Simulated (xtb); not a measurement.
H3O3Si (SMILES O[Si](O)O), doublet, at a GFN2-xTB geometry. Base run: xtb with GFN1-xTB.

xtb was given this input:
```
$ xtb mol.xyz --gfn 1 --chrg 0 --uhf 1 --json

# file mol.xyz
7

O     -0.84317475    -0.87603590    -0.91455838
Si    -0.16941596    -0.08038194     0.34291190
O     -0.28508537     1.51773913    -0.03316397
O      1.37066024    -0.57947772     0.49097699
H     -1.58178239    -0.47345656    -1.36288875
H      0.23413609     2.15205276     0.45211068
H      1.78026866    -1.05105329    -0.23602572
```

Each row names what was changed in the base input (with any setting that the change needs).

```tsv
change	ΔE vs base (eV)	SCF cycles	dipole (D)
base	0.00	10	1.27
charge = 1; multiplicity = 3	17.19	19	-
charge = 2; multiplicity = 2	36.67	18	-
charge = 0; multiplicity = 4	10.93	24	2.15
charge = -1; multiplicity = 1	-4.88	10	-
charge = 1; multiplicity = 1	12.31	11	-
charge = 0; multiplicity = 6	23.30	19	2.98
```

All states are at the same geometry, so the differences are vertical. In GFN-xTB differences between charges lack an empirical shift and aren't ionisation energies, and spin states lack spin polarisation.
